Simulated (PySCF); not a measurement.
This PySCF input asks for the NMR shieldings of `CC#C[Si@@H]1C[Si@@H](F)C1=O`, C5H7FOSi2; the geometry comes from GFN2-xTB.

```python
import basis_set_exchange as bse
import numpy as np
from pyscf import gto, dft
from pyscf.prop import nmr

atoms = """
C    -3.761656    0.292623   -0.105308
C    -2.380361   -0.073362    0.100209
C    -1.226725   -0.376878    0.281829
Si    0.539642   -0.839861    0.489848
C     1.708321    0.643608    0.881746
Si    2.869970    0.394037   -0.610192
F     4.183956   -0.411713   -0.110778
C     1.548623   -0.920043   -1.200353
O     1.366062   -1.502605   -2.237747
H    -3.821624    1.299419   -0.518226
H    -4.300887    0.264513    0.841416
H    -4.229538   -0.403708   -0.800793
H     0.688508   -2.014196    1.348990
H     2.207695    0.586818    1.846080
H     1.188590    1.599274    0.870364
H     3.411826    1.471017   -1.412196
"""
names = dict.fromkeys(["C", "Si", "F", "O", "H"], "pcSseg-1")
basis = {el: gto.basis.parse(bse.get_basis(n, elements=[el], fmt="nwchem")) for el, n in names.items()}
mol = gto.M(atom=atoms, basis=basis, charge=0, verbose=0)
mf = dft.RKS(mol, xc="PBE0")
mf.grids.level = 2
mf.grids.alignment = dft.numint.BLKSIZE   # the property module wants whole blocks of grid points
mf.conv_tol = 1e-9
mf.kernel()

calc = nmr.RKS(mf)   # GIAO
C = mf.mo_coeff
Co = C[:, mf.mo_occ > 0]
resp = mf.gen_response(singlet=True, hermi=2)
def vind(x):   # induced exchange potential for any number of trial vectors
    d = np.einsum("pi,xij,qj->xpq", C, 2 * x.reshape(-1, C.shape[1], Co.shape[1]), Co, optimize=True)
    return np.einsum("xpq,pi,qj->xij", resp(d - d.transpose(0, 2, 1)), C, Co, optimize=True).ravel()
mo1, _ = nmr.rhf.solve_mo1(calc, with_cphf=vind)
sigma = calc.kernel(mo1)
for i, s in enumerate(sigma):   # ppm
    print("%2d %-2s %9.2f" % (i, mol.atom_pure_symbol(i), np.trace(s) / 3))
```

**Question.** Give the expected output.

**Answer.** 
```
 0 C     180.79
 1 C      67.44
 2 C     107.00
 3 Si    398.78
 4 C     178.37
 5 Si    338.41
 6 F     373.59
 7 C    -126.04
 8 O    -913.55
 9 H      29.66
10 H      29.58
11 H      29.60
12 H      26.57
13 H      30.38
14 H      30.67
15 H      26.01
```

These numbers come from an equivalent density-fitted implementation of the same equations, which agrees with the script to about 0.01 ppm for H and up to a few tenths of a ppm for heavy atoms, so last digits may differ.

**Question.** Turn these shieldings into chemical shifts. References, each an isolated molecule treated in the same way: ¹³C (σ = 186.93 ppm) and ²⁹Si (σ = 349.16 ppm) and ¹H (σ = 31.72 ppm) vs TMS; ¹⁹F (σ = 170.95 ppm) against CFCl3; ¹⁷O (σ = 336.08 ppm) vs H2O.

**Answer.** Averaging equivalent atoms: C 7: 313.0; C 1: 119.5; C 2: 79.9; C 4: 8.6; C 0: 6.1; Si 5: 10.7; Si 3: -49.6; F 6: -202.6; O 8: 1249.6; H 15: 5.71; H 12: 5.14; H 9/10/11: 2.10; H 13: 1.34; H 14: 1.05 ppm. Unscaled 19F shifts against computed CFCl3 carry errors that often reach 10 to 50 ppm. Unscaled 17O shifts of doubly bonded oxygen tend to come out too high, by tens of ppm or more. Experimental scales use liquid or dissolved standards, which lie at an offset from isolated H2O (liquid H2O: subtract about 36 ppm).

Size and cost of the density-fitted run: 202 basis functions, 55 s wall time on 1 thread of an Arm Neoverse V1, shared host; peak memory 0.93 GiB.
